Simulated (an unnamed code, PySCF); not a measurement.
H2S2, charge +1, doublet, at a GFN2-xTB geometry (a state made from the parent by changing its charge; the spin is typed, not shown lowest), with bond 3-1 at 2.4 times its length. Base run: CASSCF(3,5)/STO-3G (PySCF).

The PySCF input:
```python
from pyscf import gto, scf, mcscf
import numpy

mol = gto.Mole()
mol.atom = '''
    S    -0.80470039   -0.05668224    0.59961715
    S     0.80470039    0.05668224   -0.59961715
    H    -3.00429230   -0.12075516   -1.78494936
    H     1.72119702    0.08337929    0.39395223
'''
mol.basis = 'sto-3g'
mol.charge = 1
mol.spin = 1
mol.verbose = 4
mol.build()

mf = scf.ROHF(mol)
mf.kernel()
mc = mcscf.CASSCF(mf, 5, 3)
mc.fix_spin_(ss=0.75)
mc.kernel()
occ = numpy.linalg.eigvalsh(mc.fcisolver.make_rdm1(mc.ci, mc.ncas, mc.nelecas))[::-1]
ss = mc.fcisolver.spin_square(mc.ci, mc.ncas, mc.nelecas)[0]
print('natural occupations', occ.round(4), ' <S^2>', round(ss, 4))
```

Programs used: unnamed code, PySCF; a row that names a program was run with it.

Variants of this job, named by their change:

| change | ΔE vs base (mEh) | natural occupations | <S^2> of the state |
|---|---|---|---|
| base | 0.000 | 1.10 1.00 0.90 0.00 0.00 | 0.75 |
| code = unnamed | -0.246 | - | - |
| orbitals = fixed (CASCI) | 16.677 | 1.11 1.00 0.89 0.00 0.00 | 0.75 |
| state_average = 2 states | [?] | - | - |
| active space = 7 electrons, 6 orbitals | -42.206 | 1.96 1.94 1.10 1.03 0.90 0.06 | 0.75 |
| solver = newton | 0.000 | 1.10 1.00 0.90 0.00 0.00 | 0.75 |
| code = unnamed; correction = SC-NEVPT2, all electrons | [?] | - | - |
| active space = 3 electrons, 4 orbitals | 0.000 | 1.10 1.00 0.90 0.00 | 0.75 |
| orbitals = fixed (CASCI); correction = SC-NEVPT2 | -33.397 | 1.11 1.00 0.89 0.00 0.00 | 0.75 |
| conv_tol = 1e-5 | 0.000 | 1.10 1.00 0.90 0.00 0.00 | 0.75 |
| correction = SC-NEVPT2 | [?] | 1.10 1.00 0.90 0.00 0.00 | 0.75 |

Task: Fill in the missing entries.

Result: 
- state_average = 2 states, ΔE vs base (mEh): 10.599
- code = unnamed; correction = SC-NEVPT2, all electrons, ΔE vs base (mEh): -43.679
- correction = SC-NEVPT2, ΔE vs base (mEh): -39.042

Active orbitals are taken around the Fermi level unless the row says otherwise; CASSCF can end in different local minima, and two programs can end on different orbitals. State-averaged rows give the lowest state.

Open shells are given as the SCF converged; they aren't shown to be the lowest states, and a large step between rows can be another state.
